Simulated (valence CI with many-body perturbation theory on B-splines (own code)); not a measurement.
**Level structure of Pa LX**

Level of theory: valence CI with perturbative core correlation (CI+MBPT): four valence electrons over a frozen Dirac-Fock core [Ar] 3d10, a basis of 11 s, 11 p, 9 d, 7 f, 5 g, 2 h, 1 i functions for each j, with the one-electron correlation potential Σ1 (screened to all orders), the two-electron term Σ2, the three-electron term Σ3, Breit, model QED; selected single and double excitations, second order for the rest (own B-spline code, finite nucleus).

No measured spectrum was set against this ion. As an estimate, large intervals hold to a few tenths of a per cent, small ones and those within an open d or f shell to about a per cent.

Levels 46 to 73 of 73, with energies above the lowest level, (4s^2 4p1/2^2) J=0. "Leading %" is the weight of the configuration and term that name the level; weights of strongly mixed levels are sums over their largest components and can fall short. In the jj column 3d3/2^4 stands for four electrons in 3d with j = 3/2. Lifetimes count E1, E2, E3, M1 and M2 decay at the calculated energies, and are blank where another channel may lead or the interval is too uncertain; long ones can be off by a factor of two.

| No. | Configuration | Term | J | E (eV) | Leading % | Lifetime | Second component | Leading jj |
| --- | --- | --- | --- | --- | --- | --- | --- | --- |
| 46 | 4s4p²4d | ³D | 2 | 954.5 | 30 | 165 fs | 20 % 4s4p²4d ⁵P | 4s 4p1/2 4p3/2 4d3/2 (94 %) |
| 47 | 4s4p²4d | ³D | 1 | 956.4 | 39 | 219 fs | 18 % 4s4p²4d ⁵P | 4s 4p1/2 4p3/2 4d3/2 (98 %) |
| 48 | 4s4p²4d | ³G | 3 | 957.1 | 40 | 232 fs | 20 % 4s4p²4d ³F | 4s 4p1/2 4p3/2 4d3/2 (97 %) |
| 49 | 4s4p²4d | ³D | 1 | 973.1 | 44 | 113 fs | 21 % 4s4p²4d ³P | 4s 4p1/2 4p3/2 4d3/2 (94 %) |
| 50 | 4s4p²4f | ³F° | 4 | 973.1 | 38 | 2.60 ps | 18 % 4s4p²4f ⁵D° | 4s 4p1/2^2 4f7/2 (99 %) |
| 51 | 4s4p²4d | ³F | 2 | 977.2 | 33 | 109 fs | 18 % 4s4p²4d ¹D | 4s 4p1/2 4p3/2 4d3/2 (90 %) |
| 52 | 4s4p²4d | ³P | 0 | 977.5 | 72 | 125 fs | 14 % 4s4p²4d ¹S | 4s 4p1/2 4p3/2 4d3/2 (85 %) |
| 53 | 4s4p²4f | ³G° | 3 | 977.8 | 26 | 2.32 ps | 22 % 4s4p²4f ¹F° | 4s 4p1/2^2 4f7/2 (96 %) |
| 54 | 4s4p²4d | ⁵D | 4 | 980.6 | 47 | 53.9 ps | 34 % 4s4p²4d ⁵F | 4s 4p1/2 4p3/2 4d5/2 (99 %) |
| 55 | 4s4p²4d | ³G | 5 | 994.5 | 61 | 34.6 ps | 38 % 4s4p²4d ⁵F | 4s 4p1/2 4p3/2 4d5/2 (99 %) |
| 56 | 4s4p²4d | ³P | 2 | 995.5 | 37 | 968 fs | 16 % 4s4p²4d ⁵P | 4s 4p1/2 4p3/2 4d5/2 (97 %) |
| 57 | 4s4p²4d | ³F | 3 | 1002.9 | 42 | 919 fs | 18 % 4s4p²4d ⁵P | 4s 4p1/2 4p3/2 4d5/2 (96 %) |
| 58 | 4s4p²4d | ³D | 3 | 1008.7 | 61 | 682 fs | 9 % 4s4p²4d ¹F | 4s 4p1/2 4p3/2 4d5/2 (96 %) |
| 59 | 4s4p²4d | ³P | 1 | 1009.6 | 39 | 888 fs | 27 % 4s4p²4d ³D | 4s 4p1/2 4p3/2 4d5/2 (92 %) |
| 60 | 4s4p²4d | ¹G | 4 | 1012.0 | 41 | 1.14 ps | 34 % 4s4p²4d ³F | 4s 4p1/2 4p3/2 4d5/2 (94 %) |
| 61 | 4s4p²4d | ¹D | 2 | 1012.8 | 34 | 780 fs | 15 % 4s4p²4d ³F | 4s 4p1/2 4p3/2 4d5/2 (92 %) |
| 62 | 4s4p²4d | ³D | 3 | 1018.3 | 41 | 273 fs | 26 % 4s4p²4d ³F | 4s 4p1/2 4p3/2 4d5/2 (97 %) |
| 63 | 4s4p²4d | ³F | 4 | 1020.5 | 54 | 386 fs | 29 % 4s4p²4d ³G | 4s 4p1/2 4p3/2 4d5/2 (94 %) |
| 64 | 4s4p²4d | ³D | 1 | 1021.9 | 40 | 530 fs | 26 % 4s4p²4d ¹P | 4s 4p1/2 4p3/2 4d5/2 (96 %) |
| 65 | 4s4p³ | ³P° | 2 | 1026.7 | 50 | 322 fs | 18 % 4s4p³ ⁵S° | 4s 4p3/2^3 (98 %) |
| 66 | 4s4p²4d | ³S | 1 | 1029.9 | 29 | 452 fs | 29 % 4s4p²4d ³P | 4s 4p1/2 4p3/2 4d5/2 (97 %) |
| 67 | 4s4p²4d | ³P | 0 | 1030.6 | 49 | 586 fs | 41 % 4s4p²4d ¹S | 4s 4p1/2 4p3/2 4d5/2 (92 %) |
| 68 | 4s4p²4d | ³D | 2 | 1031.6 | 42 | 307 fs | 23 % 4s4p²4d ¹D | 4s 4p1/2 4p3/2 4d5/2 (94 %) |
| 69 | 4s4p²4d | ¹F | 3 | 1033.2 | 44 | 278 fs | 26 % 4s4p²4d ³F | 4s 4p1/2 4p3/2 4d5/2 (94 %) |
| 70 | 4s4p²4d | ³P | 2 | 1035.9 | 41 | 220 fs | 17 % 4s4p²4d ³F | 4s 4p1/2 4p3/2 4d5/2 (93 %) |
| 71 | 4s²4d² | ³F | 2 | 1038.1 | 61 | 87.9 fs | 22 % 4s²4d² ¹D | 4s^2 4d3/2^2 (87 %) |
| 72 | 4s4p³ | ¹P° | 1 | 1047.5 | 36 | 144 fs | 24 % 4s4p³ ³D° | 4s 4p3/2^3 (98 %) |
| 73 | 4s²4d² | ³P | 0 | 1049.9 | 62 | 86.8 fs | 29 % 4s²4d² ¹S | 4s^2 4d3/2^2 (89 %) |

Where two levels of one J and parity lie close, their mixing, g and order are uncertain.

Run time: the calculation behind this needed 3 min (wall time) on one thread of Intel Xeon Platinum 8559C (Emerald Rapids). The host was shared with other jobs.
